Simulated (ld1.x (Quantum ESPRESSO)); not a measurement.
**PBE TM dataset for At, scalar-relativistic all-electron reference.**

| Property | Result |
| --- | --- |
| Element | At |
| Generator | ld1.x (Quantum ESPRESSO) 7.5 |
| Type | norm-conserving Troullier–Martins (Kleinman–Bylander form) |
| Functional | PBE |
| Relativity | scalar-relativistic |
| Frozen core | [Xe] 4f14 |
| Valence charge | 17 |
| Reference configuration | 5d10 6s2 6p5 |
| Partial waves | 6p (bound): rc 1.70 bohr; 5d (bound): rc 1.05 bohr; 6s (bound): rc 1.50 bohr |
| Local potential | the s channel |
| Core correction | a·sin(br)/r model core inside 0.95 bohr |

Poles of the logarithmic derivatives, all-electron (AE) and pseudo (PS). s: poles at 3.6 (AE) and 2.4 (PS) Ry. p: poles at no energy (AE) and no energy (PS) Ry. d: poles at -2.2 (AE) and -2.2 (PS) Ry. Test radius 1.85 bohr.

* Cutoffs needed: 110 Ry and 180 Ry (the cutoffs (Ry, on a coarse ladder) from which the occupation-weighted sum of valence levels, in a spherical-Bessel basis at the reference potential, stays within 10 and 1 mRy of its value at 400 Ry)
* Ghost test: no extra level below or beside the all-electron valence levels (p, d, s, f tested) (spherical-Bessel basis up to 400 Ry, 20 bohr box)
* Largest excitation error: -109 meV (all-electron minus pseudo) for 5d9 6s2 6p5, out of 7 test configurations

Cost: the run behind this took 1.9 s on one thread (processor not recorded).
